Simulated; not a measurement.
`C[S][Ti]([Cl])([Cl])[Cl]` + HCl → `[Cl][Ti]([Cl])([Cl])[Cl]` + CH₃SH  (ligand exchange at a Ti–S bond)

Computed with an electronic-structure code on PBE0-D4/def2-TZVP structures; ΔE is electronic, products minus reactants. CCSD(T)/CBS adds triple-zeta CCSD(T) − MP2 to the extrapolated MP2 energy (def2 sets, frozen cores). This one scheme is used for every species. DFT in def2-TZVPP. For Ti outer-core shells are correlated without core-valence functions, which leaves a few kJ/mol of doubt a bond. Scalar relativity is left out up to krypton. Each species was taken in one conformer, which may not be the lowest.

Problem. Is it downhill or uphill in electronic energy at CCSD(T)/CBS, and by how much? (Best estimate.)

Solution. Computed: Downhill: ΔE = -39.5 kJ/mol.

Problem. What do these levels give: LDA (SPW92), r2SCAN0-D4, PBE-QIDH, BLYP, CCSD(T)/def2-SVP, HF/CBS(def2)? (Estimate.)

Solution. Computed: LDA (SPW92) -41.3, r2SCAN0-D4 -46.8, PBE-QIDH -43.0, BLYP -53.7, CCSD(T)/def2-SVP -37.5, HF/CBS(def2) -69.7 kJ/mol.

Largest T1 diagnostic among the species: 0.026, so the coupled-cluster value is less sure than usual.

From BLYP to BHLYP (50 % exact exchange), in def2-TZVPP and without D4, ΔE moves by −3.9 kJ/mol. Leaving LDA and LC-ωPBE aside and taking each functional with its dispersion term where it has one, the values, not all of them listed here, spread over 11.7 kJ/mol, from ωB97X-V to revPBE-D4. LDA lies +5.6 kJ/mol from PBE without D4. In def2-TZVPP, CCSD(T) changes the Hartree–Fock value by +27.3 kJ/mol (the triples alone add +5.9 kJ/mol) and MP2 changes it by +33.2 kJ/mol.

Wall-clock times of runs on species here (2 to 9 atoms): revPBE-D4/def2-TZVPP single point (4 runs), 0.2 to 2.9 s each; PBE0-D4/def2-TZVPP single point (4 runs), 0.2 to 5 s each; wB97X-V/def2-TZVPP single point (4 runs), 0.6 to 13 s each; CCSD(T)/def2-TZVPP single point (4 runs), 0.25 s to 5.7 min each. They ran on 2 to 8 threads of Arm Neoverse V2 or Intel Xeon 6975P-C (where recorded). Some hosts were shared, and the program was a development build.
